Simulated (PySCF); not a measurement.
Several orderings of computed values.

All species are isolated and taken at one optimised geometry, non-relativistic unless stated; the electronic structure was computed with PySCF and density fitting.

Dipoles, sizes and rotational constants follow the conformer. The torsions of the flexible species, by atom-mapped SMILES:
- `[N:1]#[C:2][CH2:3][Si:4]([NH2:5])([C:6]#[N:7])[C:8]#[N:9]`: C2–C3–Si4–N5 -44°, H–N5–Si4–C3 -171°, H–N5–Si4–C3 39°
- `[CH2:1]=[C:2]([CH2:3][F:4])[CH2:5][CH2:6][O:7][CH3:8]`: C1–C2–C3–F4 -104°, C1–C2–C5–C6 109°, C2–C5–C6–O7 -174°, C5–C6–O7–C8 180°
- `[CH3:1][c:2]1[cH:3][cH:4][c:5]([SiH2:6][CH2:7][Cl:8])[n:9][cH:10]1`: C4–C5–Si6–C7 180°, C5–Si6–C7–Cl8 180°
- `[H]/[N:1]=[CH:2]\[C@@H:3]([NH:4][CH:5]=[O:6])[C@@H:7]1[CH2:8][SiH2:9]1`: N1–C2–C3–N4 9°, C2–C3–N4–C5 -123°, C3–N4–C5–O6 5°, C2–C3–C7–C8 166°
- `[CH3:1][C:2]([CH3:3])=[C:4]([CH:5]=[O:6])[CH2:7][CH2:8][SiH2:9][Cl:10]`: C2–C4–C5–O6 6°, C2–C4–C7–C8 -94°, C4–C7–C8–Si9 171°, C7–C8–Si9–Cl10 -63°
- `[CH:1]#[C:2][SiH2:3][SiH2:4][C:5]#[C:6][CH2:7][F:8]`: C2–Si3–Si4–C5 180°
- `[CH2:1]=[CH:2][O:3][SiH2:4][NH2:5]`: C1–C2–O3–Si4 2°, C2–O3–Si4–N5 -58°, H–N5–Si4–O3 -178°, H–N5–Si4–O3 -40°
- `[CH2:1]=[CH:2][CH2:3][O:4][C@@H:5]1[CH:6]=[C:7]([F:8])[SiH2:9][O:10]1`: C1–C2–C3–O4 -20°, C2–C3–O4–C5 -89°, C3–O4–C5–C6 -179°
- `[CH3:1][CH2:2][C@@H:3]([F:4])[CH:5]1[CH2:6][O:7][CH2:8]1`: C1–C2–C3–F4 65°, C2–C3–C5–C6 172°

The conformers of `C#C[C@@H]1[SiH2][SiH2]C=C1F` aren't listed.

**Question.** Rank by dipole moment, lowest first (PBE0/pcSseg-1 at GFN2-xTB geometries).
A. `CC(C)=C(C=O)CC[SiH2]Cl`
B. `Cc1ccc([SiH2]CCl)nc1`
C. `[H]/N=C\[C@@H](NC=O)[C@@H]1C[SiH2]1`
D. `C=C(CF)CCOC`
E. `N#CC[Si](N)(C#N)C#N`

**Answer.** D (0.76 D), A (1.59 D), E (2.55 D), C (3.64 D), B (4.83 D).

**Question.** Rank by lowest singlet excitation, lowest first (TDDFT CAM-B3LYP/def2-SVPD at GFN2-xTB geometries).
A. `C=CO[SiH2]N`
B. `CC#C[SiH2]C#C[SiH2]F`
C. `C#C[SiH2][SiH2]C#CCF`
D. `C#C[C@@H]1[SiH2][SiH2]C=C1F`

**Answer.** B (5.44 eV), C (5.62 eV), D (6.19 eV), A (6.57 eV).

**Question.** Give the two extremes of that set as wavelengths.

**Answer.** `CC#C[SiH2]C#C[SiH2]F`: 228 nm; `C=CO[SiH2]N`: 189 nm.

**Question.** Rank by static isotropic polarisability, lowest first (CAM-B3LYP/def2-SVPD at GFN2-xTB geometries).
A. `C#C[C@@H]1[SiH2][SiH2]C=C1F`
B. `CC#C[SiH2]C#C[SiH2]F`
C. `C#C[SiH2][SiH2]C#CCF`
D. `C=CO[SiH2]N`

**Answer.** D (61.1 au), A (107.4 au), B (110.4 au), C (115.3 au).

**Question.** By how much do the two ends of that ranking differ?

**Answer.** By 54.2 au, between `C#C[SiH2][SiH2]C#CCF` and `C=CO[SiH2]N`.

**Question.** Rank by smallest rotational constant, highest first (GFN2-xTB).
A. `[H]/N=C\[C@@H](NC=O)[C@@H]1C[SiH2]1`
B. `C=CO[SiH2]N`
C. `C=CCO[C@@H]1C=C(F)[SiH2]O1`
D. `N#CC[Si](N)(C#N)C#N`
E. `CN1[CH]C=C[C@H]1C#C` [radical]

**Answer.** B (2.251 GHz), E (1.439 GHz), D (0.811 GHz), A (0.722 GHz), C (0.651 GHz).

**Question.** Give the two extremes of that set in cm⁻¹.

**Answer.** `C=CCO[C@@H]1C=C(F)[SiH2]O1`: 0.0217 cm⁻¹; `C=CO[SiH2]N`: 0.0751 cm⁻¹.

**Question.** Rank by HOMO–LUMO gap, lowest first (PBE0/pcSseg-1 at GFN2-xTB geometries).
A. `CC1=CN=C([SiH2]CCl)C=C1`
B. `[H]/N=C\[C@@H](NC=O)[C@@H]1C[SiH2]1`
C. `CC[C@@H](F)C1COC1`
D. `CC(C)=C(C=O)CC[SiH2]Cl`
E. `C=CCO[C@@H]1C=C(F)[SiH2]O1`
F. `C(#N)C[Si](N)(C#N)C#N`

**Answer.** D (5.55 eV), A (6.27 eV), B (6.99 eV), E (7.12 eV), F (7.33 eV), C (8.63 eV).

**Question.** Rank by HOMO energy, lowest first (PBE0/pcSseg-1 at GFN2-xTB geometries).
A. `N#CC[Si](N)(C#N)C#N`
B. `CC[C@@H](F)C1COC1`
C. `CC(C)=C(C=O)CC[SiH2]Cl`
D. `C=CCO[C@@H]1C=C(F)[SiH2]O1`

**Answer.** A (-9.16 eV), D (-7.38 eV), B (-7.25 eV), C (-7.13 eV).

**Question.** By how much do the two ends of that ranking differ?

**Answer.** By 2.03 eV, between `CC(C)=C(C=O)CC[SiH2]Cl` and `N#CC[Si](N)(C#N)C#N`.

Time and hardware: 12 timed runs behind this (inputs of 12 to 23 atoms) needed 17 s to 2.2 min of wall time each (median 74 s), on one thread of various AMD EPYC and Arm Neoverse processors. Of these: PBE0/pcSseg-1 NMR shielding (7 runs, 13 to 23 atoms), 50 to 95 s each; TDDFT CAM-B3LYP/def2-SVPD (4 runs, 12 to 15 atoms), 17 s to 1.9 min each. The times give a sense of scale, and aren't a controlled comparison. The hosts were shared with other jobs, which can slow a run.
